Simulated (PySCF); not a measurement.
Intended: C$_{5}$H$_{5}$ (SMILES [C]1=CCC=C1), doublet (typed; the unrestricted solution is spin-contaminated), geometry from GFN2-xTB, MP2/STO-3G (PySCF).

Input for PySCF:
```python
from pyscf import gto, scf, mp

mol = gto.M(
    atom='''
C 
C  1 1.323795
C  2 1.512175 1 106.972987
C  3 1.499696 2 102.805203 1 -0.000000
C  4 1.341620 3 109.988678 2 0.000000
H  2 1.071758 1 129.726553 5 180.000000
H  3 1.091645 4 111.892636 5 -119.378322
H  3 1.091645 7 107.910526 4 123.517339
H  4 1.075273 5 127.195217 1 -180.000000
H  5 1.073887 4 127.796660 9 0.000000
''',
    basis='sto-3g',
    verbose=4,
)

mf = scf.UHF(mol)
mf.kernel()

pt = mp.MP2(mf)
pt.kernel()
print('E(MP2) = %.10f' % pt.e_tot)
```

The log (banner, timings and long lists left out):

```
Traceback (most recent call last):
  File "input.py", line 3, in <module>
    mol = gto.M(
          ^^^^^^
  File "site-packages/pyscf/gto/mole.py", line 119, in M
  File "site-packages/pyscf/gto/mole.py", line 2604, in build
  File "site-packages/pyscf/gto/mole.py", line 2392, in nelec
RuntimeError: Electron number 35 and spin 0 are not consistent
Note mol.spin = 2S = Nalpha - Nbeta, not 2S+1
```

Question: What went wrong, and how is it mended?

Answer: spin was left out for an open shell. The program stops before any SCF cycle: `RuntimeError: Electron number 35 and spin 0 are not consistent`. Mend: spin=1.
```diff
     basis='sto-3g',
+    spin=1,
 )
```
The mended run converges and gives E(MP2) = -190.04799 Eh. Its UHF reference (-189.79561 Eh, ⟨S²⟩ = 1.02) is not the lowest UHF solution, since an earlier SCF cycle reached -189.79591 Eh, so run a stability analysis before using this energy.
